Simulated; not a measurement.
Consider the formal exchange of groups at the Sn–O bond: `C[O][SnH2][Br]` + `CCF` → `F[CH2][SnH2][Br]` + `COC`.

Calculated with an electronic-structure code (gas phase, PBE0-D4/def2-TZVP geometries, no zero-point term in ΔE). CBS: MP2 limit from def2 TZ/QZ plus the TZ coupled-cluster correction, frozen cores. Functionals use def2-TZVPP. def2 core potentials past Kr. For Br, Sn outer-core shells are correlated without core-valence functions, which leaves a few kJ/mol of doubt a bond. Scalar relativity is left out up to krypton. Each species was taken in one conformer, which may not be the lowest.

| level | ΔE (kJ/mol) | difference from CCSD(T)/CBS |
| --- | --- | --- |
| r2SCANh-D4 | 111.8 | -4.3 |
| BHLYP-D4 | 111.8 | -4.3 |
| PBE-QIDH | 111.6 | -4.5 |
| r2SCAN | 112.0 | -4.1 |
| r2SCANh | 111.5 | -4.6 |
| BHLYP | 110.6 | -5.5 |
| LC-ωPBE | 110.6 | -5.5 |
| RPA@PBE/def2-TZVPP | 106.0 | -10.1 |
| HF/def2-SVP | 107.4 | -8.7 |
| MP2/CBS(def2) | 121.7 | 5.6 |
| CCSD(T)/CBS | 116.1 | 0 |

Q: What do rigid-rotor, harmonic-oscillator terms from PBE0-D4/def2-TZVP frequencies (298.15 K, 1 bar) make of the CCSD(T)/CBS value? (Best estimate.)

A: Computed: ΔZPE = -1.4 kJ/mol, ΔH = +114.9 kJ/mol, ΔS = 0 J/(mol·K), ΔG = +114.8 kJ/mol. Modes under 50 cm⁻¹ make the entropy rough.

Largest T1 diagnostic among the species: 0.012.

From BLYP to BHLYP (50 % exact exchange), in def2-TZVPP and without D4, ΔE moves by +5.4 kJ/mol. Leaving LDA and LC-ωPBE aside and taking each functional with its dispersion term where it has one, the values, not all of them listed here, spread over 14.1 kJ/mol, from revPBE-D4 to B97M-V.

CCSD(T)/CBS has its own doubt, a few kJ/mol and more with outer-core shells, so smaller differences from it don't rank the levels.

Wall times of runs on species here (8 to 9 atoms): revPBE-D4/def2-TZVPP single point (4 runs), 0.9 to 2.2 s each; PBE-D4/def2-TZVPP single point (4 runs), 1.1 to 2.6 s each; BHLYP-D4/def2-TZVPP single point (4 runs), 1.1 to 3.3 s each; CCSD(T)/def2-SVP single point (4 runs), 0.8 to 11 s each; PBE0-D4/def2-TZVP relaxation (4 runs), 6 to 37 s each; CCSD(T)/def2-TZVPP single point (4 runs), 9.5 s to 4.1 min each. They ran on 2 to 4 threads of Arm Neoverse V1 (where recorded). Some hosts were shared with other jobs. The program was a development build.
